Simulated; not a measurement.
The einsteinium anion Es- inside a hard spherical wall (all orbitals vanish at R), configuration held at [Rn] 5f12 7s2 and not refilled when levels cross. Calculated with a radial shooting solver on a logarithmic mesh with Libxc functionals: scalar-relativistic Kohn-Sham, r2SCAN, spin-polarised, spherical densities, finite nucleus; open shells are filled with parallel spins first (spin-orbit coupling, left out, can overturn this in heavy ions); meta-GGA in the generalised Kohn-Sham scheme; Fermi nuclear charge, rms radius 5.85 fm (estimated from 0.836 A^(1/3) + 0.57 fm). Eigenvalues in eV for spin up, with the zero of energy where the potential of the charges vanishes at infinity; a dash marks a level that is unbound or too diffuse for the functional's potential to be trusted. A positive occupied level is held by the wall or, in an anion where self-interaction has pushed it up, behind a barrier. The pressure on the wall is -dE/dV.

\begin{tabular}{lrrrrrrrrr}
R (bohr) & E (hartree) & kinetic (hartree) & e(6s) & e(6p) & e(7s) & e(7p, empty) & e(5f) & e(6d, empty) & pressure (GPa) \\ \hline
12 & -33798.5529 & 41075.551 & -51.411 & -17.927 & 0.883 & - & 3.353 & - & 0.0713 \\
5 & -33798.1120 & 41077.103 & -43.998 & -10.987 & 9.397 & 17.604 & 10.747 & 13.092 & 35.5 \\
3.5 & -33796.4309 & 41083.835 & -34.529 & -2.215 & 30.104 & 49.103 & 20.950 & 26.371 & 532 \\
3 & -33794.2153 & 41092.741 & -26.513 & 6.116 & 51.996 & 78.921 & 30.130 & 38.781 & 1750 \\
2.5 & -33788.4127 & 41114.882 & -11.101 & 24.057 & 99.817 & 139.45 & 47.829 & 64.848 & 6990 \\
\end{tabular}

Run times: 5 timed runs behind this took 0.28 to 1 s of wall time each (median 0.3 s), on one thread (processor not recorded).
